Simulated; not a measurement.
Problem. All-electron atom: Po in [Xe] 4f14 5d9.5 6s2 6p4.5 (fractional occupations, a model configuration). Calculated with a radial shooting solver on a logarithmic mesh with Libxc functionals: scalar-relativistic Kohn-Sham, PBEsol, spin-polarised, spherical densities, finite nucleus; open shells are filled with parallel spins first (spin-orbit coupling, left out, can overturn this in heavy ions); Fermi nuclear charge, rms radius 5.5628 fm. Some entries of the table are withheld. Estimate them.

orbital  occ.  eigenvalue (eV)  <r> (bohr)  <r^2> (bohr^2)
1s up       1        -93182.23     0.01554       0.0003358
1s down     1        -93182.21     0.01554       0.0003358
2s up       1        -16822.57     0.06541        0.005077
2s down     1        -16822.49     0.06541        0.005077
2p up       3        -14358.57     0.05968        0.004360
2p down     3        -14358.50     0.05968        0.004360
3s up       1        -4085.226      0.1688         0.03260
3s down     1        -4085.182      0.1688         0.03260
3p up       3        -3383.371      0.1711         0.03397
3p down     3        -3383.323      0.1711         0.03397
3d up       5        -2687.309      0.1551         0.02815
3d down     5        -2687.246      0.1551         0.02815
4s up       1        -952.0720      0.3702          0.1546
4s down     1        -951.9872      0.3702          0.1546
4p up       3        -722.0169      0.3955          0.1777
4p down     3        -721.9329      0.3955          0.1777
4d up       5        -461.9378      0.4144          0.1980
4d down     5        -461.8409      0.4144          0.1980
4f up       7        -176.3590      0.4290          0.2190
4f down     7        -176.2444      0.4288          0.2188
5s up       1        -174.8031      0.8084          0.7314
5s down     1        -174.4070      0.8081          0.7309
5p up       3        -109.0472      0.9185          0.9496
5p down     3        -108.6016      0.9180          0.9486
5d up       5         -35.6881       1.165           1.564
5d down   4.5         -35.1454       1.163           1.555
6s up       1         -18.3012       2.024           4.622
6s down     1         -17.3996       2.020           4.609
6p up       3          -6.5397       2.717             (1)
6p down   1.5          -5.6250       2.759             (2)

Solution. 
(1) 6p up <r^2> (bohr^2): 8.473
(2) 6p down <r^2> (bohr^2): 8.793

Time and hardware: the run behind this took 0.35 s of wall time on one thread (processor not recorded).
